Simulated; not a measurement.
Computed with an electronic-structure code on PBE0-D4/def2-TZVP structures; ΔE is electronic, products minus reactants. CCSD(T)/CBS is the MP2 limit (def2-TZVPP, def2-QZVPP) plus CCSD(T) − MP2 in def2-TZVPP, frozen cores. Functionals use def2-TZVPP. HSE06 is defined as in plane-wave codes. One conformer a species, not always the lowest.

`[CH3][Al]([CH3])[CH2]F` + `C[SiH](F)C#N` → `[CH3][AlH][CH2]F` + `C[Si](C)(F)C#N`  (redistribution)

`[CH3][Al]([CH3])[CH2]F`:

Z-matrix (Å, degrees):
```
C
Al 1 1.949
H 1 1.095 2 111.2
H 1 1.095 2 111.2 3 118.2
H 1 1.092 2 112.1 3 -121.0
C 2 1.956 1 122.5 3 -58.2
C 2 1.988 1 119.9 3 121.5
H 6 1.095 2 111.2 1 -52.9
H 6 1.093 2 113.4 1 -174.5
H 6 1.096 2 110.6 1 64.8
F 7 1.403 2 112.0 1 -0.4
H 7 1.099 2 112.2 1 -121.3
H 7 1.099 2 112.2 1 120.4
```

`C[SiH](F)C#N`:

```xyz
9

C     0.609    1.088    0.130
Si   -0.029   -0.506   -0.534
F     1.148   -1.565   -0.703
C    -1.220   -1.239    0.683
N    -1.977   -1.652    1.446
H     1.322    1.535   -0.567
H    -0.215    1.791    0.276
H     1.106    0.938    1.090
H    -0.743   -0.389   -1.821
```

`[CH3][AlH][CH2]F`:

```xyz
10

C     1.251   -1.132    0.391
Al   -0.567   -0.455    0.179
C    -0.825    1.393   -0.496
F    -2.175    1.746   -0.596
H     1.400   -2.036   -0.210
H     2.021   -0.411    0.106
H     1.436   -1.424    1.430
H    -1.834   -1.345    0.532
H    -0.372    1.530   -1.488
H    -0.336    2.134    0.153
```

`C[Si](C)(F)C#N`:

```xyz
12

C    -0.570   -1.562    0.124
Si   -0.181    0.151   -0.440
C     1.450    0.817    0.108
F    -0.284    0.228   -2.031
C    -1.512    1.285    0.196
N    -2.321    1.975    0.638
H     0.180   -2.267   -0.243
H    -1.549   -1.878   -0.242
H    -0.582   -1.612    1.216
H     1.600    1.831   -0.266
H     2.265    0.189   -0.260
H     1.505    0.844    1.200
```

```
             level  ΔE (kJ/mol)  difference from CCSD(T)/CBS
       LDA (SPW92)        -12.9                         -2.7
         r2SCAN-D4        -11.1                         -0.9
        r2SCAN0-D4        -12.3                         -2.1
      CAM-B3LYP-D4        -12.0                         -1.8
           ωB97M-V        -12.4                         -2.2
            B2PLYP         -9.1                          1.1
               PBE         -8.8                          1.4
              BLYP         -5.9                          4.3
            r2SCAN        -10.7                         -0.5
             HSE06        -10.7                         -0.5
         CAM-B3LYP        -10.5                         -0.3
     HF/def2-TZVPP        -13.4                         -3.2
    MP2/def2-TZVPP        -10.3                         -0.1
   CCSD/def2-TZVPP        -11.0                         -0.8
    MP2/def2-QZVPP         -9.9                          0.3
SCS-MP2/def2-QZVPP         -9.8                          0.4
       CCSD(T)/CBS        -10.2                            0
```

Largest T1 diagnostic among the species: 0.012.

Leaving LDA and LC-ωPBE aside and taking each functional with its dispersion term where it has one, the values, not all of them listed here, spread over 12.8 kJ/mol, from B97M-V to B2PLYP. LDA lies −4.1 kJ/mol from PBE without D4. From BLYP to BHLYP (50 % exact exchange), in def2-TZVPP and without D4, ΔE moves by −4.8 kJ/mol.

CCSD(T)/CBS has its own doubt, a few kJ/mol and more with outer-core shells, so smaller differences from it don't rank the levels.

Wall times of runs on species here (9 to 13 atoms): LC-wPBE/def2-TZVPP single point (3 runs), 2.2 to 3.2 s each; CAM-B3LYP-D4/def2-TZVPP single point (4 runs), 3 to 4.5 s each; B3LYP-D4/def2-TZVPP single point (4 runs), 4.2 to 6 s each; wB97M-V/def2-TZVPP single point (4 runs), 10 to 14 s each; PBE0-D4/def2-TZVP relaxation (4 runs), 21 to 69 s each; PBE0-D4/def2-TZVP vibrational analysis (4 runs), 2.3 to 3.7 min each. They ran on 2 to 4 threads of Arm Neoverse V1 or Arm Neoverse V2 (where recorded). Some hosts were shared with other jobs. The program was a development build.
